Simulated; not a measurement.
The same hydrogenolysis along the group B, Al, Ga, In.

Computed with an electronic-structure code on PBE0-D4/def2-TZVP structures; ΔE is electronic, products minus reactants. CCSD(T)/CBS is the MP2 limit (def2-TZVPP, def2-QZVPP) plus CCSD(T) − MP2 in def2-TZVPP, frozen cores. This one scheme is used for every species. DFT in def2-TZVPP. Elements past krypton have def2 core potentials. For Ga, In, Se outer-core shells are correlated without core-valence functions, which leaves a few kJ/mol of doubt a bond. Scalar relativity is left out up to krypton. Each species was taken in one conformer, which may not be the lowest.

| reaction | r2SCAN-D4 (kJ/mol) |
| --- | --- |
| `C[Se]B(F)F` + H₂ → `FB(F)[SeH]` + CH₄ | -70 |
| `C[Se][Al]([F])[F]` + H₂ → `[F][Al]([F])[SeH]` + CH₄ | -80 |
| `C[Se][Ga]([F])[F]` + H₂ → `[F][Ga]([F])[SeH]` + CH₄ | -75 |
| `C[Se][In]([F])[F]` + H₂ → `[F][In]([F])[SeH]` + CH₄ | -76 |

Q: Give the CCSD(T)/CBS values in the same order. (Best estimate.)

A: The calculation gave: -69, -79, -73, -74 kJ/mol.

Largest T1 diagnostic: 0.015, for `[F][In]([F])[SeH]`.

Wall-clock times of runs on species here: PBE0-D4/def2-TZVP vibrational analysis (10 runs), 0.15 s to 3 min each. They ran on 2 to 4 threads of various AMD EPYC and Arm Neoverse processors (where recorded). Some shared hosts; development build.
